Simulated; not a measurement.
Neutral copernicium, 112 electrons, occupied as [Rn] 5f14 6d9.5 7s2 7p0.5 (fractional occupations, a model configuration). Method: scalar-relativistic Kohn-Sham, PBE, spin-polarised, spherical densities, finite nucleus; open shells are filled with parallel spins first (spin-orbit coupling, left out, can overturn this in heavy ions); Fermi nuclear charge, rms radius 6.07 fm (estimated from 0.836 A^(1/3) + 0.57 fm); computed with a radial shooting solver on a logarithmic mesh with Libxc functionals.

Radial electron density D(r) = 4 pi r^2 rho(r):

```
   r/bohr * D(r) (the largest magnitude, 234, reaches the edge; | marks zero)
 0.000869 |             *
 0.001216 |                  *
 0.001688 |                        *
 0.002362 |                               *
 0.003279 |                                     *
 0.004588 |                                        *
  0.00637 |                                        *
 0.008913 |                                    *
  0.01237 |                                  *
  0.01731 |                                       *
  0.02404 |                                                  *
  0.03363 |                                                      *
  0.04669 |                                             *
  0.06534 |                                             *
   0.0907 |                                                      *
   0.1269 |                                          *
   0.1762 |                                      *
   0.2465 |                                      *
   0.3422 |                   *
   0.4789 |                 *
   0.6702 |            *
   0.9303 |      *
    1.302 |   *
    1.807 | *
    2.529 |*
    3.511 *
    4.912 *
    6.819 *
    9.543 *
    13.25 *
```

D(r) has 5 maxima, at r = 0.00521, 0.0310, 0.0907, 0.213, 0.491 bohr, and minima at 0.0122, 0.0552, 0.155, 0.405 bohr, inside which lie 1.77, 10.50, 30.36, 62.78 electrons.

The run behind this took 0.37 s of wall time on one thread (processor not recorded).
